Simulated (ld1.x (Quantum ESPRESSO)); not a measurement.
## Ac (Z = 89): TM pseudisation with Wu–Cohen, scalar-relativistic reference atom.

- Element: actinium (Ac)
- Generator: ld1.x (Quantum ESPRESSO) 7.5
- Type: norm-conserving Troullier–Martins (Kleinman–Bylander form)
- Functional: Wu–Cohen
- Relativity: scalar-relativistic
- Frozen core: [Rn]
- Valence charge: 3
- Reference configuration: 6d1 7s2 7p0
- Partial waves: 7p (bound, empty): rc 3.70 bohr; 6d (bound): rc 4.10 bohr; 5f channel at 0.15 Ry: rc 4.35 bohr; 7s (bound): rc 3.50 bohr
- Local potential: the s channel
- Core correction: none

All-electron outer shells of the reference configuration (Wu–Cohen, scalar-relativistic, ld1.x):

| shell | level (eV) | outermost node (bohr) | outermost maximum (bohr) |
| --- | --- | --- | --- |
| 6s | -40.62 | 0.83 | 1.45 |
| 6p | -20.12 | 0.95 | 1.75 |
| 7s | -3.98 | 1.90 | 3.76 |
| 6d | -2.27 | 1.17 | 2.65 |
| 7p | -1.14 | 2.40 | 5.14 |

(1) Estimate the cutoffs (Ry, on a coarse ladder) from which the occupation-weighted sum of valence levels, in a spherical-Bessel basis at the reference potential, stays within 10 and 1 mRy of its value at 400 Ry.

(2) Does the potential have ghost states?

(3) Tests: 6d1 7s1 7p0; 6d1 7s0 7p0; 6d1 7s1.5 7p0; 6d2 7s1 7p0; 6d1 7s0 7p2; 6d0 7s2 7p0; 6d1 7s0 7p1. Which has the largest error in its energy relative to the reference configuration, and how large is it?

Answers

(1) 8 Ry and 10 Ry.

(2) Ghost state, extra bound levels that the all-electron valence spectrum of the same l lacks: p at -699.4 eV. A true bound ghost makes a file unfit for plane-wave use.

(3) 6d1 7s0 7p0, with -117 meV (all-electron minus pseudo) on +17.48 eV.

The calculation behind this took 3.7 s (wall time) on one thread (processor not recorded).
